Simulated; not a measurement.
Reactions of `C=[CH][AlH][CH3]`.

Isolated molecules relaxed with PBE0-D4/def2-TZVP; ΔE leaves out vibrations. CBS: MP2 limit from def2 TZ/QZ plus the TZ coupled-cluster correction, frozen cores. This one scheme is used for every species, atoms too. Functionals use def2-TZVPP. Open shells (•) are unrestricted, without spin–orbit coupling. Spin–orbit coupling would lower the free atoms: a little for Al, C. Bonds to Br, Ge are less sure, by a few kJ/mol each and by 10 to 20 or more in all where they break to atoms, as the def2 sets lack core-valence functions. Scalar relativity is left out up to krypton. Each species was taken in one conformer, which may not be the lowest.

```json
{"reaction": "`C=[CH][AlH][CH3]` + `B[CH2][GeH3]` → `[CH3][AlH][CH2][GeH3]` + `BC=C`", "CCSD(T)/CBS(def2) (kcal/mol)": "-1.2"}
{"reaction": "`C=[CH][AlH][CH3]` + H₂ → `C=[CH][AlH2]` + CH₄", "CCSD(T)/CBS(def2) (kcal/mol)": "-5.7"}
{"reaction": "`C=[CH][AlH][CH3]` + `C#C[SiH](Cl)OC` → `C=[CH][AlH][Cl]` + `C#C[SiH](C)OC`", "CCSD(T)/CBS(def2) (kcal/mol)": "-17.5"}
{"reaction": "`C=[CH][AlH][CH3]` + `FB([SiH3])Br` → `C=[CH][Al]([CH3])[SiH3]` + `FBBr`", "CCSD(T)/CBS(def2) (kcal/mol)": "-6.6"}
{"reaction": "`C=[CH][AlH][CH3]` + `[CH3][GeH2][CH](F)F` → `[CH3][AlH][GeH2][CH3]` + `C=CC(F)F`", "CCSD(T)/CBS(def2) (kcal/mol)": "-8.4"}
{"reaction": "`C=[CH][AlH][CH3]` + `O=C[SiH2]Cl` → `C=[CH][AlH][SiH2]Cl` + acetaldehyde", "CCSD(T)/CBS(def2) (kcal/mol)": "-3.6"}
{"reaction": "`C=[CH][AlH][CH3]` + `CCCCO` → `C=COCCCC` + `[CH3][AlH2]`", "CCSD(T)/CBS(def2) (kcal/mol)": "?"}
{"reaction": "`C=[CH][AlH][CH3]` + `BN[SiH2]O` → `BN[SiH2]OC` + `C=[CH][AlH2]`", "CCSD(T)/CBS(def2) (kcal/mol)": "?"}
{"reaction": "`C=[CH][AlH][CH3]` → `C=[CH][AlH2]` + `[CH2]` (triplet)", "CCSD(T)/CBS(def2) (kcal/mol)": "?"}
{"reaction": "`C=[CH][AlH][CH3]` → Al• + 3 C• + 7 H•", "CCSD(T)/CBS(def2) (kcal/mol)": "970.5"}
```

(1) Fill in the missing values. (Estimate.)

Largest T1 diagnostic: 0.018, for Al•.

Answers

(1) The program gave: `C=[CH][AlH][CH3]` + `CCCCO` → `C=COCCCC` + `[CH3][AlH2]`: +12.3 kcal/mol; `C=[CH][AlH][CH3]` + `BN[SiH2]O` → `BN[SiH2]OC` + `C=[CH][AlH2]`: +24.9 kcal/mol; `C=[CH][AlH][CH3]` → `C=[CH][AlH2]` + `[CH2]` (triplet): +114.5 kcal/mol.

Wall-clock times of runs on species here (2 to 19 atoms): PBE0-D4/def2-TZVPP single point (25 runs), 0.05 to 14 s each on 2 to 4 threads, plus one NVIDIA H100 GPU for 3 of the runs; PBE0-D4/def2-TZVP relaxation (25 runs), 0.15 s to 1.9 min each on 2 to 4 threads, plus one NVIDIA H100 GPU for 3 of the runs; CCSD(T)/def2-TZVPP single point (25 runs), 0.1 s to 16 min each on 2 to 4 threads, plus one NVIDIA H100 GPU for 3 of the runs; PBE0-D4/def2-TZVP vibrational analysis (18 runs), 0.15 s to 3.7 min each on 2 to 4 threads, plus one NVIDIA H100 GPU for one of the runs. They ran on various AMD EPYC, Arm Neoverse and Intel Xeon processors (where recorded). Some hosts and some GPUs were shared, and the program was a development build.
